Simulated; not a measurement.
Compare A (`B[SiH2]CCl`) with its isomer B (`CB([SiH3])Cl`).

Calculated with an electronic-structure code (gas phase, PBE0-D4/def2-TZVP geometries, no zero-point term in ΔE). CCSD(T)/CBS is the MP2 limit (def2-TZVPP, def2-QZVPP) plus CCSD(T) − MP2 in def2-TZVPP, frozen cores. Functionals use def2-TZVPP. Each species was taken in one conformer, which may not be the lowest. Close contacts that the SMILES don't draw, and that count in the energies: Cl···B 2.22 Å in `B[SiH2]CCl`.

Task: Which is lower in electronic energy at CCSD(T)/CBS, and by how much? (Best estimate.)

Result: The calculation gave: B, by 45.3 kcal/mol.

Task: Give E(B) − E(A) in kcal/mol with CCSD/def2-TZVPP, CCSD(T)/def2-TZVPP, PBE-D4, ωB97M-V, PBE0-D4, HF/def2-TZVPP, LDA (SPW92). (An estimate is asked.)

Result: The calculation gave: CCSD/def2-TZVPP -46.9, CCSD(T)/def2-TZVPP -45.8, PBE-D4 -43.8, ωB97M-V -44.9, PBE0-D4 -44.9, HF/def2-TZVPP -52.0, LDA (SPW92) -42.7. None reverses the order clearly.

Task: Does the order hold for the free energy at 298.15 K (harmonic terms from PBE0-D4)? (An estimate is asked.)

Result: the program gave: Yes: G(B) − G(A) = -47.6 kcal/mol, for one conformer each. Modes under 60 cm⁻¹, often nearly free rotors, make the harmonic entropy too high.

Largest T1 diagnostic: 0.012.

From BLYP to BHLYP (50 % exact exchange), in def2-TZVPP and without D4, E(B) − E(A) moves by −1.6 kcal/mol. Leaving LDA and LC-ωPBE aside and taking each functional with its dispersion term where it has one, the values, not all of them listed here, spread over 5.5 kcal/mol, from B97M-V to revPBE-D4. LDA lies +1.7 kcal/mol from PBE without D4.

Wall-clock times of runs on species here (10 atoms): revPBE-D4/def2-TZVPP single point (2 runs), 2.9 to 4.1 s each; PBE0-D4/def2-TZVPP single point (2 runs), 4.1 to 6.5 s each; MP2/def2-QZVPP single point (2 runs), 30 to 53 s each; PBE0-D4/def2-TZVP vibrational analysis (2 runs), 2.9 to 7.9 min each. They ran on 2 threads of Arm Neoverse V2 (where recorded). Some hosts were shared with other jobs. The program was a development build.
